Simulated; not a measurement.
One change: `O=C1O[Si]1(O)F` becomes `O=C1O[SiH]1F`.

PBE0-D4/def2-TZVP geometries, multiplicity 1. Each molecule was computed in one conformer, which needn't be the lowest.

| property | `O=C1O[Si]1(O)F` |
| --- | --- |
| LUMO energy (PBE/def2-TZVPP) / eV | -2.18 |
| HOMO–LUMO gap (PBE/def2-TZVPP) / eV | 4.30 |
| HOMO energy (PBE/def2-TZVPP) / eV | -6.48 |
| LUMO energy (B3LYP/def2-TZVPP) / eV | -1.36 |
| HOMO energy (ωB97M-V/def2-TZVPP) / eV | -10.14 |
| size of the dipole moment (ωB97M-V/def2-TZVPP) / D | 4.51 |

What does the change do to each property? (An estimate is asked.)

The program gave:
```tsv
property	`O=C1O[SiH]1F`	shift
LUMO energy (PBE/def2-TZVPP) / eV	-2.34	-0.16
HOMO–LUMO gap (PBE/def2-TZVPP) / eV	4.11	-0.19
HOMO energy (PBE/def2-TZVPP) / eV	-6.45	0.03
LUMO energy (B3LYP/def2-TZVPP) / eV	-1.56	-0.20
HOMO energy (ωB97M-V/def2-TZVPP) / eV	-10.06	0.08
size of the dipole moment (ωB97M-V/def2-TZVPP) / D	3.46	-1.05
```

With PBE0 the HOMO rises by 0.05 eV and the LUMO falls by 0.22 eV, so the gap narrows by about 0.27 eV. PBE moves the HOMO by 0.03 eV and ωB97M-V by 0.08 eV. The zero-point energy changes by -16.0 kJ/mol with -3 modes. Dipoles are sizes alone; their direction can turn.

Positive LUMOs are unbound, so they and the gaps depend on the basis.

B3LYP here is the variant with VWN-RPA as its local correlation; programs differ in this.

Wall times of runs on species here (6 to 7 atoms): PBE0-D4/def2-TZVPP single point (2 runs), 1.1 to 2.5 s each; B97M-V/def2-TZVPP single point (2 runs), 2.5 to 8.5 s each; PBE0-D4/def2-TZVP relaxation (2 runs), 22 to 39 s each; PBE0-D4/def2-TZVP vibrational analysis (2 runs), 45 to 88 s each. They ran on 2 to 4 threads of Arm Neoverse V1 or Intel Xeon 6975P-C. The hosts were shared, and the program was a development build.
